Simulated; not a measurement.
Q: All-electron atom: Pu26+ in [Xe] 4f12 6p2 (not the ground configuration). Method: scalar-relativistic Kohn-Sham, LDA (Slater exchange, Perdew-Wang correlation), spin-polarised, spherical densities, finite nucleus; open shells are filled with parallel spins first (spin-orbit coupling, left out, can overturn this in heavy ions); Fermi nuclear charge, rms radius 5.8948 fm; computed with a radial shooting solver on a logarithmic mesh with Libxc functionals. Some entries of the table are withheld. Estimate them.

orbital,occ.,eigenvalue (hartree),<r^2> (bohr^2)
1s up,1,-4514.411,0.0002467
1s down,1,-4514.399,0.0002467
2s up,1,-873.9459,0.003673
2s down,1,-873.9330,0.003673
2p up,3,-726.2981,0.003318
2p down,3,-726.2834,0.003318
3s up,1,-242.7795,0.02348
3s down,1,-242.6774,0.02348
3p up,3,-201.9597,0.02534
3p down,3,-201.8518,0.02533
3d up,5,-167.6153,0.02111
3d down,5,-167.5279,0.02110
4s up,1,-81.94465,0.1058
4s down,1,-81.79831,0.1059
4p up,3,-68.39898,0.1230
4p down,3,-68.26155,0.1231
4d up,5,-55.24633,0.1313
4d down,5,-55.11159,0.1315
4f up,7,-41.65679,(1)
4f down,5,-41.50735,(2)
5s up,1,-35.98567,0.3949
5s down,1,-35.90831,0.3950
5p up,3,-31.13850,0.4703
5p down,3,-31.06231,0.4695
6p up,2,-18.03464,(3)
6p down,0,-17.82990,(4)

A: 
(1) 4f up <r^2> (bohr^2): 0.1228
(2) 4f down <r^2> (bohr^2): 0.1231
(3) 6p up <r^2> (bohr^2): 1.339
(4) 6p down <r^2> (bohr^2): 1.339

Run time: the run behind this took 0.33 s on one thread (processor not recorded).
